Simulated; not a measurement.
Here is a job for the program.
Input:
```yaml
crystal:
  periodic: [false, false, false]
  atoms:
    - {symbol: C, position_ang: [-0.01104778, 1.15299217, 0.29268087]}
    - {symbol: C, position_ang: [0.00606920, -1.07161673, 0.36284337]}
    - {symbol: C, position_ang: [0.77792320, 0.05175663, -0.24703001]}
    - {symbol: C, position_ang: [-0.77530873, 0.03948149, -0.25730269]}
    - {symbol: H, position_ang: [-0.01656875, 2.16285392, -0.07926104]}
    - {symbol: H, position_ang: [-0.00045853, -1.14950133, 1.44290558]}
    - {symbol: H, position_ang: [0.01698984, -2.03272552, -0.13990186]}
    - {symbol: H, position_ang: [1.48440418, 0.00352078, -1.05567554]}
    - {symbol: H, position_ang: [-1.47018212, -0.01982922, -1.07521641]}
basis:
  gaussian:
    orbitals: 3-21G.json
magnetization: {spin_polarized: true, initial_magnetization: 1}
correlation: {method: ccsd_t}
scf: {lower_state_search: off}
```
The basis file holds 3-21G in the JSON format of the Basis Set Exchange.

Problem. What does this run give for the number of basis functions, MP2 correlation energy, coupled-cluster correlation energy (without the perturbative part), T1 diagnostic, SCF-reference <S^2>, total energy?

Solution. 
```
Property                                                                  Result
------------------------------------------------------------------  ------------
number of basis functions                                                     46
MP2 correlation energy                                                -0.3381 Eh
coupled-cluster correlation energy (without the perturbative part)    -0.3739 Eh
T1 diagnostic                                                              0.011
SCF-reference <S^2>                                                        0.757
total energy                                                        -153.7318 Eh
```
